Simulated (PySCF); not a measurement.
hydrogen bromide (BrH), SMILES Br. Heavy atoms are numbered as in [BrH:1]. Hydrogens are named by the atom that carries them.

Coordinates come from a PBE-D3(BJ)/def2-TZVPD optimisation.

These are PBE/def2-TZVPD run with PySCF values and carry that method's errors.

Mulliken values depend strongly on the basis, most of all with diffuse functions as here. ESP charges are fitted to the potential on shells at 1.4 to 2.0 van der Waals radii. Atomic charges (e), one atom of each kind:

```
atom       ESP fit    IAO  Mulliken  meta-Löwdin
---------  -------  -----  --------  -----------
Br1 (BrH)    -0.18  -0.16     -0.23        -0.17
H on Br1      0.18   0.16      0.23         0.17
```
